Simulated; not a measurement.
An input meant for AlGaAs2 (charge 0, singlet; scaled by 1.05).

```yaml
crystal:
  periodic: [false, false, false]
  atoms:
    - {symbol: Al, position_ang: [-2.446860, -0.142978, -0.059892]}
    - {symbol: Ga, position_ang: [2.442008, 0.116900, -0.172779]}
    - {symbol: As, position_ang: [0.142286, -1.076133, 0.033749]}
    - {symbol: As, position_ang: [-0.074591, 1.191540, -0.100708]}
basis:
  gaussian: {orbitals: def2-SVPD}
magnetization: {spin_polarized: true, initial_magnetization: 0}
hamiltonian: {xc: {name: wB97X}}
scf: {omitted_lower_state_checks: [starts]}
relax: {f_tol: 0.0001, max_steps: 1}
```

```sh
$ dft run in.yaml --threads 4 --pin off --events-out ev --progress --plain --max-ram 4787MiB
```

It prints (some lines left out):

```
Functional definition: wB97X
1386 factors; integrals over basis functions are off by at most 2.6e-4 eV
408 factors; integrals over basis functions are off by at most 7.5e-6 eV
mean field evaluation 1: about -180637.0483 eV, gradient 1.1e1 eV
mean field evaluation 2: about -180637.3284 eV, gradient 8.4e0 eV
mean field evaluation 4: about -180637.4819 eV, gradient 3.6e-1 eV
mean field evaluation 8: about -180637.4863 eV, gradient 3.2e-2 eV
mean field evaluation 16: about -180637.4863 eV, gradient 3.0e-4 eV
mean field -180637.48628743 eV, -6638.3051805773 hartree, gradient 1.0e-5 eV, S^2 0.000000; 0 other end points of the search recorded, 0 dependent functions left out
reference -180637.48625371 eV, -6638.3051793380 hartree; 55, 55 occupied and 83, 83 virtual orbitals, 1386 factors
relax step   1: F+E_penalty+E_count = -180637.48628743 eV  Δ(F+E_penalty+E_count) = +0.000e0 eV  max|allowed force component| = 9.098e-1 eV/Å  Δτ_max = 0.0000 Å  (65 SCF iters, accepted)
Error: geometry relaxation did not converge after 1 steps: max|allowed force component| = 9.10e-1 eV/Å (threshold 1.0e-4). Raise `relax.max_steps` over both its present limit and 1, loosen `relax.f_tol`, or start from a geometry closer to equilibrium. Where this run's directory can be resumed (`checkpoint.write`), a resume goes on for up to `relax.max_steps` more
```

Task: Something in this input is off. What?

Result: The relaxation is allowed too few steps for its threshold. The SCF steps converged, but the relaxation ran out of steps.

Run time: the run behind this (4 atoms in its input) lasted 21 s of wall time on 4 threads of Arm Neoverse V2. The host was shared, so the time is rough. The program was a development build.
